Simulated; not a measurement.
Os+, 75 electrons, occupied as [Xe] 4f14 5d6 6s1. Calculated with a radial shooting solver on a logarithmic mesh with Libxc functionals: scalar-relativistic Kohn-Sham, PBE, spin-polarised, spherical densities, point nucleus; open shells are filled with parallel spins first (spin-orbit coupling, left out, can overturn this in heavy ions).

Normalised radial functions P(r) = r R(r), r in bohr:

r           5p up
0.002288   0.0077
0.003125   0.0129
0.004269   0.0214
0.005833   0.0352
0.007968   0.0568
0.01089    0.0893
0.01487    0.1346
0.02016    0.1892
0.02754    0.2444
0.03762    0.2707
0.05139    0.2233
0.07021    0.0625
0.09592   -0.1868
0.131     -0.3737
0.1776    -0.2802
0.2426     0.1452
0.3315     0.5402
0.4528     0.3908
0.6186    -0.3034
0.8451    -0.9476
1.155     -1.0438
1.565     -0.6935
2.138     -0.2884
2.92      -0.0718
3.99      -0.0094
5.451     -0.0005
7.446     0.0000
10.17     0.0000

5p up: eigenvalue -59.717 eV, 3 radial nodes at r = 0.0764, 0.221, 0.548 bohr, <r> = 1.17 bohr, 90 % of the charge inside 1.71 bohr.

Cost: the run behind this took 0.26 s (wall time) on one thread (processor not recorded).
